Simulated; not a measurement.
Program: an electronic-structure code.

Input:

```yaml
crystal:
  periodic: [false, false, false]
  atoms:
    - { symbol: C, position_ang: [0.058302, -1.705553, 0.297792] }
    - { symbol: Si, position_ang: [0.635614, 0.073861, -0.009172] }
    - { symbol: Si, position_ang: [1.40902, 0.307611, -2.122993] }
    - { symbol: C, position_ang: [-0.807264, 1.292485, 0.432293] }
    - { symbol: F, position_ang: [-1.661524, 1.563177, -0.683423] }
    - { symbol: Al, position_ang: [-1.687202, 0.549953, 2.004648] }
    - { symbol: H, position_ang: [-0.789628, -1.978918, -0.353112] }
    - { symbol: H, position_ang: [-0.266213, -1.854508, 1.344687] }
    - { symbol: H, position_ang: [0.866241, -2.432647, 0.109241] }
    - { symbol: H, position_ang: [1.715249, 0.330566, 0.941475] }
    - { symbol: H, position_ang: [2.524281, -0.593991, -2.377308] }
    - { symbol: H, position_ang: [1.879143, 1.663642, -2.364908] }
    - { symbol: H, position_ang: [0.377486, 0.014289, -3.1066] }
    - { symbol: H, position_ang: [-0.288536, 2.251358, 0.715663] }
    - { symbol: H, position_ang: [-0.899081, 0.510905, 3.297681] }
    - { symbol: H, position_ang: [-3.088888, -0.014929, 1.918234] }
basis:
  gaussian: { orbitals: STO-3G }
hamiltonian:
  xc: pbe
neb:
  order_check: false
  images: 3
  f_tol: 0.05
  max_iterations: 8
  climbing: false
  final_atoms:
    - { symbol: C, position_ang: [-0.06447258, -2.30780256, -0.07495597] }
    - { symbol: Si, position_ang: [0.32228615, -0.47514206, 0.18301962] }
    - { symbol: Si, position_ang: [1.31620867, 0.41117834, -1.64582038] }
    - { symbol: C, position_ang: [-1.26883938, 0.51299605, 0.68681006] }
    - { symbol: F, position_ang: [-2.2064485, 0.60221423, -0.39265841] }
    - { symbol: Al, position_ang: [-0.76309865, 2.22019997, 1.48475786] }
    - { symbol: H, position_ang: [-0.77771547, -2.45656211, -0.90298439] }
    - { symbol: H, position_ang: [-0.51082297, -2.74910952, 0.83236058] }
    - { symbol: H, position_ang: [0.84761782, -2.88225121, -0.31159838] }
    - { symbol: H, position_ang: [1.25033513, -0.38016147, 1.3091015] }
    - { symbol: H, position_ang: [2.56690441, -0.26455357, -1.96003985] }
    - { symbol: H, position_ang: [1.62720611, 1.81766656, -1.42733284] }
    - { symbol: H, position_ang: [0.4650446, 0.33223849, -2.82324011] }
    - { symbol: H, position_ang: [-1.01472311, 3.5208186, 0.75269293] }
    - { symbol: H, position_ang: [-0.0797457, 2.19478517, 2.83585579] }
    - { symbol: H, position_ang: [-1.73273653, -0.11921392, 1.49823] }
  initial_path: idpp
  relax_end_points: true
```

Run as:

```bash
$ dft run input.yaml --threads 1 --pin off --max-ram 2048MiB --backend cpu --events-out ev --progress --plain --runs-dir out
```

**Question.** Does this input run?

**Answer.** The program refused the input.

```
Error: invalid value for `basis.gaussian`: such a run doesn't read neb.relax_end_points; remove what it names
```

Timing: the PBE/STO-3G path search behind this (16 atoms in its input) lasted 0.03 s of wall time on one thread of Arm Neoverse V1. The host was shared, so the time is rough. The program was a development build.
